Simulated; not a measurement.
Results of a calculation; reference values are marked as such.
Question: These are the eigenvalues of the occupied orbitals of an atom or ion with whole-number occupations (eV). Level of theory: non-relativistic Kohn-Sham, RPBE, spin-unpolarised, spherical densities, point nucleus (a radial shooting solver on a logarithmic mesh with Libxc functionals).

orbital  eigenvalue
1s        -105079.3
2s        -18326.63
2p        -17744.19
3s        -4670.936
3p        -4384.974
3d        -3851.182
4s        -1211.822
4p        -1078.864
4d        -830.8515
4f        -486.5216
5s        -286.5290
5p        -234.3842
5d        -142.9070
6s         -63.0950
6p         -48.0032
5f         -38.6500
6d         -25.7767

Which element is it, and in what charge state? The configuration may be excited.

Answer: Z = 94, plutonium, charge +3: Pu3+ in [Hg] 5f5 6p4 6d2. The list shows which subshells hold electrons but not how many an open one holds; the 1s level, -3861.6 hartree, gives Z - s = 87.9 by -(Z - s)^2/2, which with screening narrows Z to a few neighbours, and the depths of the outer levels then fix element, charge and occupations together.

Timing: the calculation behind this took 0.16 s of wall time on one thread (processor not recorded).
